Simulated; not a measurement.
Geometry (Å), basis def2-TZVPD:
```xyz
5

Si     1.35693    -0.00147    -0.04151
Si    -1.05179     0.00114     0.03217
H     -1.43165     1.40291    -0.25629
H     -1.38277    -0.43939     1.40654
H     -1.45755    -0.95891    -1.01956
```

Output of a run of the program:

```
WARN dft: RAYON_NUM_THREADS=1 ignored (pool sized by the plan → 1); use --threads N
Functional definition: LC-wPBE
integrals: 0.04 GiB planned
703 factors; their error is unknown
integrals: 0.07 GiB planned
340 factors; integrals over basis functions are off by at most 6.3e-5 eV
mean field: 0.36 GiB planned
mean field evaluation 1: about -15786.6745 eV, gradient 1.9e1 eV
mean field evaluation 2: about -15788.2061 eV, gradient 1.0e1 eV
mean field evaluation 4: about -15788.4641 eV, gradient 6.4e-1 eV
mean field evaluation 8: about -15788.4587 eV, gradient 8.3e-2 eV
mean field evaluation 16: about -15788.4587 eV, gradient 3.2e-5 eV
mean field -15788.45871763 eV, -580.2151560713 hartree, gradient 3.2e-5 eV, S^2 0.000000; 0 other end points of the search recorded, 0 dependent functions left out
the calculation of the forces begins
reference -15788.45871764 eV, -580.2151560716 hartree; 15, 15 occupied and 98, 98 virtual orbitals, 703 factors
Total energy: -15788.45871764 eV, -580.2151560716 hartree
Atom 0 at     1.356934    -0.001467    -0.041509 Å, force    -0.172772     0.000187     0.005286 eV/Å
Atom 1 at    -1.051793     0.001137     0.032175 Å, force     0.058958    -0.000053    -0.001836 eV/Å
Atom 2 at    -1.431649     1.402913    -0.256292 Å, force     0.038146    -0.037736     0.006902 eV/Å
Atom 3 at    -1.382774    -0.439385     1.406537 Å, force     0.036825     0.011807    -0.037785 eV/Å
Atom 4 at    -1.457551    -0.958908    -1.019563 Å, force     0.038843     0.025795     0.027433 eV/Å
Dipole moment:     0.525704    -0.000569    -0.016081 e Å
```

Problem. Write an input that produces this run.

Solution. One answer among several that fit: 
Input:
```yaml
crystal:
  periodic: [false, false, false]
  atoms:
    - {symbol: Si, position_ang: [1.35693360, -0.00146745, -0.04150920]}
    - {symbol: Si, position_ang: [-1.05179259, 0.00113746, 0.03217480]}
    - {symbol: H, position_ang: [-1.43164850, 1.40291342, -0.25629229]}
    - {symbol: H, position_ang: [-1.38277417, -0.43938540, 1.40653663]}
    - {symbol: H, position_ang: [-1.45755147, -0.95890811, -1.01956274]}
basis:
  gaussian:
    orbitals: def2-TZVPD
hamiltonian:
  xc: {name: LC-wPBE}
total_charge: 1
output: {forces: true}
```
